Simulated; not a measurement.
# Molecular dynamics of C$_{2}$H$_{8}$OSi

The input (input.yaml):

```yaml
crystal:
  periodic: [false, false, false]
  atoms:
    - { symbol: Si, position_ang: [-0.096307, -0.038294, 0.053514] }
    - { symbol: O, position_ang: [0.109318, -0.261638, 1.691116] }
    - { symbol: C, position_ang: [-0.990636, -0.370949, 2.57869] }
    - { symbol: H, position_ang: [-1.578479, -1.281376, 2.389208] }
    - { symbol: H, position_ang: [-0.599844, -0.42051, 3.600028] }
    - { symbol: H, position_ang: [-1.661674, 0.498312, 2.505131] }
    - { symbol: H, position_ang: [1.270585, 0.166598, -0.48677] }
    - { symbol: H, position_ang: [-0.918848, 1.185957, -0.194464] }
    - { symbol: C, position_ang: [-0.922915, -1.506727, -0.781403] }
    - { symbol: H, position_ang: [-1.933632, -1.682677, -0.394929] }
    - { symbol: H, position_ang: [-1.009111, -1.328305, -1.860766] }
    - { symbol: H, position_ang: [-0.341256, -2.424392, -0.637455] }
basis:
  gaussian: { orbitals: "6-31G*" }
hamiltonian:
  xc: b3lyp
  dispersion: d4
md:
  timestep: 0.25
  n_steps: 150
  ensemble: nvt_nose_hoover
  temperature: 500.0
  initial_velocities: maxwell_boltzmann
  seed: 305460
  nose_hoover: { tau: 300.0, chain_length: 5 }
```

Run as:

```bash
$ dft run input.yaml --threads 1 --pin off --max-ram 2048MiB --backend cpu --events-out ev --progress --plain --runs-dir out
```

It starts from a relaxed structure.

Output, in part (one step line in 2, the closing report, with atoms numbered from 0):

```
md step     0: t =     0.00 fs  T =   500.0 K  F+E_penalty+E_count = -12130.55124761 eV  E_kin = 0.646300 eV  conserved = -12129.90494762 eV  (24 SCF iters)
md step     2: t =     0.50 fs  T =   486.6 K  F+E_penalty+E_count = -12130.53388850 eV  E_kin = 0.629031 eV  conserved = -12129.90485759 eV  (23 SCF iters)
md step     4: t =     1.00 fs  T =   450.8 K  F+E_penalty+E_count = -12130.48730286 eV  E_kin = 0.582643 eV  conserved = -12129.90465966 eV  (22 SCF iters)
md step     6: t =     1.50 fs  T =   401.6 K  F+E_penalty+E_count = -12130.42355740 eV  E_kin = 0.519144 eV  conserved = -12129.90441407 eV  (23 SCF iters)
md step     8: t =     2.00 fs  T =   350.9 K  F+E_penalty+E_count = -12130.35775508 eV  E_kin = 0.453560 eV  conserved = -12129.90419690 eV  (22 SCF iters)
md step    10: t =     2.50 fs  T =   308.9 K  F+E_penalty+E_count = -12130.30330591 eV  E_kin = 0.399234 eV  conserved = -12129.90407530 eV  (22 SCF iters)
md step    12: t =     3.00 fs  T =   281.4 K  F+E_penalty+E_count = -12130.26782153 eV  E_kin = 0.363750 eV  conserved = -12129.90407645 eV  (23 SCF iters)
md step    14: t =     3.50 fs  T =   268.6 K  F+E_penalty+E_count = -12130.25139999 eV  E_kin = 0.347230 eV  conserved = -12129.90417768 eV  (22 SCF iters)
md step    16: t =     4.00 fs  T =   265.8 K  F+E_penalty+E_count = -12130.24794945 eV  E_kin = 0.343637 eV  conserved = -12129.90432354 eV  (22 SCF iters)
md step    18: t =     4.50 fs  T =   266.2 K  F+E_penalty+E_count = -12130.24848761 eV  E_kin = 0.344044 eV  conserved = -12129.90445924 eV  (23 SCF iters)
md step    20: t =     5.00 fs  T =   263.1 K  F+E_penalty+E_count = -12130.24455253 eV  E_kin = 0.340024 eV  conserved = -12129.90454965 eV  (23 SCF iters)
md step    22: t =     5.50 fs  T =   252.2 K  F+E_penalty+E_count = -12130.23053621 eV  E_kin = 0.325986 eV  conserved = -12129.90457807 eV  (22 SCF iters)
md step    24: t =     6.00 fs  T =   232.4 K  F+E_penalty+E_count = -12130.20488600 eV  E_kin = 0.300384 eV  conserved = -12129.90453641 eV  (22 SCF iters)
md step    26: t =     6.50 fs  T =   205.9 K  F+E_penalty+E_count = -12130.17058299 eV  E_kin = 0.266197 eV  conserved = -12129.90442714 eV  (23 SCF iters)
md step    28: t =     7.00 fs  T =   178.4 K  F+E_penalty+E_count = -12130.13488230 eV  E_kin = 0.230658 eV  conserved = -12129.90427258 eV  (23 SCF iters)
md step    30: t =     7.50 fs  T =   157.5 K  F+E_penalty+E_count = -12130.10771830 eV  E_kin = 0.203647 eV  conserved = -12129.90412537 eV  (22 SCF iters)
md step    32: t =     8.00 fs  T =   150.4 K  F+E_penalty+E_count = -12130.09833760 eV  E_kin = 0.194343 eV  conserved = -12129.90405609 eV  (22 SCF iters)
md step    34: t =     8.50 fs  T =   160.1 K  F+E_penalty+E_count = -12130.11102623 eV  E_kin = 0.206982 eV  conserved = -12129.90411365 eV  (21 SCF iters)
md step    36: t =     9.00 fs  T =   184.2 K  F+E_penalty+E_count = -12130.14225656 eV  E_kin = 0.238048 eV  conserved = -12129.90428715 eV  (21 SCF iters)
md step    38: t =     9.50 fs  T =   214.3 K  F+E_penalty+E_count = -12130.18140075 eV  E_kin = 0.276984 eV  conserved = -12129.90450681 eV  (22 SCF iters)
md step    40: t =    10.00 fs  T =   240.1 K  F+E_penalty+E_count = -12130.21494299 eV  E_kin = 0.310363 eV  conserved = -12129.90468434 eV  (22 SCF iters)
md step    42: t =    10.50 fs  T =   253.2 K  F+E_penalty+E_count = -12130.23186865 eV  E_kin = 0.327234 eV  conserved = -12129.90475574 eV  (22 SCF iters)
md step    44: t =    11.00 fs  T =   249.9 K  F+E_penalty+E_count = -12130.22764014 eV  E_kin = 0.323077 eV  conserved = -12129.90470206 eV  (23 SCF iters)
md step    46: t =    11.50 fs  T =   233.0 K  F+E_penalty+E_count = -12130.20550613 eV  E_kin = 0.301119 eV  conserved = -12129.90454487 eV  (23 SCF iters)
md step    48: t =    12.00 fs  T =   209.7 K  F+E_penalty+E_count = -12130.17517100 eV  E_kin = 0.271006 eV  conserved = -12129.90433941 eV  (22 SCF iters)
md step    50: t =    12.50 fs  T =   189.8 K  F+E_penalty+E_count = -12130.14934591 eV  E_kin = 0.245377 eV  conserved = -12129.90416016 eV  (22 SCF iters)
md step    52: t =    13.00 fs  T =   182.0 K  F+E_penalty+E_count = -12130.13910686 eV  E_kin = 0.235239 eV  conserved = -12129.90407551 eV  (22 SCF iters)
md step    54: t =    13.50 fs  T =   190.2 K  F+E_penalty+E_count = -12130.14970384 eV  E_kin = 0.245814 eV  conserved = -12129.90411437 eV  (23 SCF iters)
md step    56: t =    14.00 fs  T =   212.6 K  F+E_penalty+E_count = -12130.17877553 eV  E_kin = 0.274768 eV  conserved = -12129.90425069 eV  (23 SCF iters)
md step    58: t =    14.50 fs  T =   242.7 K  F+E_penalty+E_count = -12130.21783052 eV  E_kin = 0.313673 eV  conserved = -12129.90442397 eV  (22 SCF iters)
md step    60: t =    15.00 fs  T =   272.0 K  F+E_penalty+E_count = -12130.25590781 eV  E_kin = 0.351627 eV  conserved = -12129.90457391 eV  (22 SCF iters)
md step    62: t =    15.50 fs  T =   293.2 K  F+E_penalty+E_count = -12130.28331345 eV  E_kin = 0.378971 eV  conserved = -12129.90466522 eV  (22 SCF iters)
md step    64: t =    16.00 fs  T =   301.4 K  F+E_penalty+E_count = -12130.29398445 eV  E_kin = 0.389654 eV  conserved = -12129.90468634 eV  (23 SCF iters)
md step    66: t =    16.50 fs  T =   295.6 K  F+E_penalty+E_count = -12130.28639980 eV  E_kin = 0.382152 eV  conserved = -12129.90463719 eV  (22 SCF iters)
md step    68: t =    17.00 fs  T =   278.2 K  F+E_penalty+E_count = -12130.26368897 eV  E_kin = 0.359591 eV  conserved = -12129.90452118 eV  (25 SCF iters)
md step    70: t =    17.50 fs  T =   254.9 K  F+E_penalty+E_count = -12130.23333790 eV  E_kin = 0.329441 eV  conserved = -12129.90435139 eV  (22 SCF iters)
md step    72: t =    18.00 fs  T =   234.0 K  F+E_penalty+E_count = -12130.20616152 eV  E_kin = 0.302481 eV  conserved = -12129.90416500 eV  (22 SCF iters)
md step    74: t =    18.50 fs  T =   224.6 K  F+E_penalty+E_count = -12130.19384842 eV  E_kin = 0.290337 eV  conserved = -12129.90402444 eV  (22 SCF iters)
md step    76: t =    19.00 fs  T =   233.3 K  F+E_penalty+E_count = -12130.20505142 eV  E_kin = 0.301599 eV  conserved = -12129.90399534 eV  (22 SCF iters)
md step    78: t =    19.50 fs  T =   261.4 K  F+E_penalty+E_count = -12130.24145068 eV  E_kin = 0.337920 eV  conserved = -12129.90410653 eV  (22 SCF iters)
md step    80: t =    20.00 fs  T =   303.6 K  F+E_penalty+E_count = -12130.29611496 eV  E_kin = 0.392406 eV  conserved = -12129.90432431 eV  (22 SCF iters)
md step    82: t =    20.50 fs  T =   349.4 K  F+E_penalty+E_count = -12130.35551942 eV  E_kin = 0.451610 eV  conserved = -12129.90457075 eV  (22 SCF iters)
md step    84: t =    21.00 fs  T =   387.0 K  F+E_penalty+E_count = -12130.40431296 eV  E_kin = 0.500264 eV  conserved = -12129.90476218 eV  (22 SCF iters)
md step    86: t =    21.50 fs  T =   407.2 K  F+E_penalty+E_count = -12130.43047673 eV  E_kin = 0.526405 eV  conserved = -12129.90484243 eV  (22 SCF iters)
md step    88: t =    22.00 fs  T =   406.1 K  F+E_penalty+E_count = -12130.42883032 eV  E_kin = 0.524864 eV  conserved = -12129.90479706 eV  (22 SCF iters)
md step    90: t =    22.50 fs  T =   385.5 K  F+E_penalty+E_count = -12130.40201952 eV  E_kin = 0.498258 eV  conserved = -12129.90465060 eV  (22 SCF iters)
md step    92: t =    23.00 fs  T =   352.4 K  F+E_penalty+E_count = -12130.35901440 eV  E_kin = 0.455499 eV  conserved = -12129.90445885 eV  (23 SCF iters)
md step    94: t =    23.50 fs  T =   315.9 K  F+E_penalty+E_count = -12130.31167021 eV  E_kin = 0.408374 eV  conserved = -12129.90429016 eV  (22 SCF iters)
md step    96: t =    24.00 fs  T =   284.2 K  F+E_penalty+E_count = -12130.27053720 eV  E_kin = 0.367381 eV  conserved = -12129.90419658 eV  (22 SCF iters)
md step    98: t =    24.50 fs  T =   261.9 K  F+E_penalty+E_count = -12130.24163382 eV  E_kin = 0.338524 eV  conserved = -12129.90419218 eV  (22 SCF iters)
md step   100: t =    25.00 fs  T =   249.4 K  F+E_penalty+E_count = -12130.22552673 eV  E_kin = 0.322399 eV  conserved = -12129.90425167 eV  (22 SCF iters)
md step   102: t =    25.50 fs  T =   244.1 K  F+E_penalty+E_count = -12130.21870551 eV  E_kin = 0.315534 eV  conserved = -12129.90433579 eV  (22 SCF iters)
md step   104: t =    26.00 fs  T =   241.9 K  F+E_penalty+E_count = -12130.21594820 eV  E_kin = 0.312740 eV  conserved = -12129.90441319 eV  (22 SCF iters)
md step   106: t =    26.50 fs  T =   239.1 K  F+E_penalty+E_count = -12130.21230400 eV  E_kin = 0.309081 eV  conserved = -12129.90446879 eV  (22 SCF iters)
md step   108: t =    27.00 fs  T =   232.9 K  F+E_penalty+E_count = -12130.20422223 eV  E_kin = 0.301016 eV  conserved = -12129.90449369 eV  (22 SCF iters)
md step   110: t =    27.50 fs  T =   222.1 K  F+E_penalty+E_count = -12130.19022605 eV  E_kin = 0.287076 eV  conserved = -12129.90447755 eV  (22 SCF iters)
md step   112: t =    28.00 fs  T =   207.7 K  F+E_penalty+E_count = -12130.17157311 eV  E_kin = 0.268529 eV  conserved = -12129.90441065 eV  (22 SCF iters)
md step   114: t =    28.50 fs  T =   193.3 K  F+E_penalty+E_count = -12130.15271050 eV  E_kin = 0.249815 eV  conserved = -12129.90429953 eV  (25 SCF iters)
md step   116: t =    29.00 fs  T =   184.1 K  F+E_penalty+E_count = -12130.14067174 eV  E_kin = 0.237931 eV  conserved = -12129.90418113 eV  (22 SCF iters)
md step   118: t =    29.50 fs  T =   185.7 K  F+E_penalty+E_count = -12130.14269928 eV  E_kin = 0.240060 eV  conserved = -12129.90411566 eV  (21 SCF iters)
md step   120: t =    30.00 fs  T =   201.1 K  F+E_penalty+E_count = -12130.16259243 eV  E_kin = 0.259953 eV  conserved = -12129.90415428 eV  (22 SCF iters)
md step   122: t =    30.50 fs  T =   228.2 K  F+E_penalty+E_count = -12130.19774373 eV  E_kin = 0.295002 eV  conserved = -12129.90430023 eV  (23 SCF iters)
md step   124: t =    31.00 fs  T =   260.0 K  F+E_penalty+E_count = -12130.23900042 eV  E_kin = 0.336108 eV  conserved = -12129.90450201 eV  (22 SCF iters)
md step   126: t =    31.50 fs  T =   286.8 K  F+E_penalty+E_count = -12130.27379361 eV  E_kin = 0.370780 eV  conserved = -12129.90468160 eV  (22 SCF iters)
md step   128: t =    32.00 fs  T =   300.1 K  F+E_penalty+E_count = -12130.29091172 eV  E_kin = 0.387871 eV  conserved = -12129.90477214 eV  (23 SCF iters)
md step   130: t =    32.50 fs  T =   295.3 K  F+E_penalty+E_count = -12130.28464252 eV  E_kin = 0.381698 eV  conserved = -12129.90474155 eV  (22 SCF iters)
md step   132: t =    33.00 fs  T =   273.9 K  F+E_penalty+E_count = -12130.25680866 eV  E_kin = 0.354070 eV  conserved = -12129.90459814 eV  (22 SCF iters)
md step   134: t =    33.50 fs  T =   242.8 K  F+E_penalty+E_count = -12130.21624909 eV  E_kin = 0.313779 eV  conserved = -12129.90438828 eV  (23 SCF iters)
md step   136: t =    34.00 fs  T =   211.7 K  F+E_penalty+E_count = -12130.17591371 eV  E_kin = 0.273699 eV  conserved = -12129.90418480 eV  (23 SCF iters)
md step   138: t =    34.50 fs  T =   190.5 K  F+E_penalty+E_count = -12130.14834529 eV  E_kin = 0.246300 eV  conserved = -12129.90406138 eV  (22 SCF iters)
md step   140: t =    35.00 fs  T =   185.0 K  F+E_penalty+E_count = -12130.14117473 eV  E_kin = 0.239176 eV  conserved = -12129.90405885 eV  (21 SCF iters)
md step   142: t =    35.50 fs  T =   195.4 K  F+E_penalty+E_count = -12130.15464201 eV  E_kin = 0.252583 eV  conserved = -12129.90416537 eV  (22 SCF iters)
md step   144: t =    36.00 fs  T =   216.7 K  F+E_penalty+E_count = -12130.18222385 eV  E_kin = 0.280050 eV  conserved = -12129.90433078 eV  (21 SCF iters)
md step   146: t =    36.50 fs  T =   240.9 K  F+E_penalty+E_count = -12130.21364609 eV  E_kin = 0.311364 eV  conserved = -12129.90449617 eV  (23 SCF iters)
md step   148: t =    37.00 fs  T =   260.0 K  F+E_penalty+E_count = -12130.23847257 eV  E_kin = 0.336130 eV  conserved = -12129.90462010 eV  (22 SCF iters)
md step   150: t =    37.50 fs  T =   268.1 K  F+E_penalty+E_count = -12130.24882929 eV  E_kin = 0.346495 eV  conserved = -12129.90468031 eV  (25 SCF iters)
Total energy: -12130.24905055 eV, -445.7784304295 hartree
Atom 0 at    -0.083388    -0.027039     0.072738 Å, force    -0.217592    -0.689249     0.047984 eV/Å
Atom 1 at     0.150094    -0.309085     1.723640 Å, force    -0.507413     0.041378    -0.284217 eV/Å
Atom 2 at    -1.030457    -0.305512     2.540269 Å, force     0.675016    -0.361409     0.838339 eV/Å
Atom 3 at    -1.505623    -1.300892     2.496813 Å, force    -0.500606     0.454451    -0.440285 eV/Å
Atom 4 at    -0.739621    -0.245478     3.606815 Å, force     0.276784     0.268586    -0.364224 eV/Å
Atom 5 at    -1.695536     0.566239     2.354257 Å, force     0.064112    -0.643400    -0.249704 eV/Å
Atom 6 at     1.294266     0.219933    -0.494745 Å, force    -0.481909    -0.013475     0.124972 eV/Å
Atom 7 at    -0.955829     1.186172     0.098173 Å, force     0.049266     0.028717    -0.453339 eV/Å
Atom 8 at    -0.957437    -1.540083    -0.839161 Å, force     0.952129     0.016979     0.355441 eV/Å
Atom 9 at    -1.615032    -2.048780    -0.100824 Å, force     0.158972     0.203401    -0.538008 eV/Å
Atom 10 at    -1.496164    -1.336148    -1.777772 Å, force    -0.190819     0.385306     0.440342 eV/Å
Atom 11 at    -0.180007    -2.270223    -1.168521 Å, force    -0.277941     0.308716     0.522699 eV/Å
Dipole moment:    -0.295458    -0.087208    -0.075983 e Å
```

The run went to its last step. The conserved energy stayed within 0.08 meV per atom of its start (net change 0.022 meV per atom), so the integration is sound. The mean temperature of the second half is 47 % below the set value. A run of 0.037 ps of so small a system gives no equilibrium averages.

The same pairs are bonded in the first frame and the last. Pairs count as bonded within 1.25 times the sum of covalent radii (0.12 Å more for H–H).

Last frame:

```xyz
12
Properties=species:S:1:pos:R:3
Si -0.083 -0.027 0.073
O 0.150 -0.309 1.724
C -1.030 -0.305 2.540
H -1.506 -1.301 2.497
H -0.740 -0.245 3.607
H -1.696 0.566 2.354
H 1.294 0.220 -0.495
H -0.956 1.186 0.098
C -0.957 -1.540 -0.839
H -1.615 -2.049 -0.101
H -1.496 -1.336 -1.778
H -0.180 -2.270 -1.169
```

Run time: 7 min on 1 thread of AMD EPYC 7R43 64-Core Processor (Zen 3), on a shared host, peak memory 0.17 GiB.
